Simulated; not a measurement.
Isoelectronic series with 11 electrons, all held in the configuration [Ne] 3s1, which need not be the ground one along the series. Method: Dirac Kohn-Sham, LDA (Slater exchange, Perdew-Wang correlation), spin-unpolarised, spherical densities, finite nucleus; Fermi nuclear charge, rms radius of each element as measured or else 0.836 A^(1/3) + 0.57 fm; computed with a radial shooting solver on a logarithmic mesh with Libxc functionals. Total energies (hartree) and mean radii <r> (bohr):

ion    E (hartree)   3s1/2    2p3/2
Pr48+   -6887.2377  0.2415  0.09038
Sm51+   -7672.9553  0.2273  0.08552
Tb54+   -8508.1532  0.2143  0.08114
Er57+   -9394.3976  0.2026  0.07716
Lu60+  -10333.6505  0.1919  0.07353
W63+   -11328.0793  0.1820  0.07021
Ir66+  -12379.9517  0.1729  0.06716
Hg69+  -13491.9084  0.1645  0.06434
Bi72+  -14666.9576  0.1566  0.06173
Rn75+  -15908.1854  0.1493  0.05931
Ac78+  -17220.1438  0.1424  0.05705
U81+   -18605.9844  0.1359  0.05495
Am84+  -20071.9004  0.1298  0.05298
Cf87+  -21624.0218  0.1240  0.05112

Cost: 14 timed runs behind this took 0.04 s of wall time each, on one thread (processor not recorded).
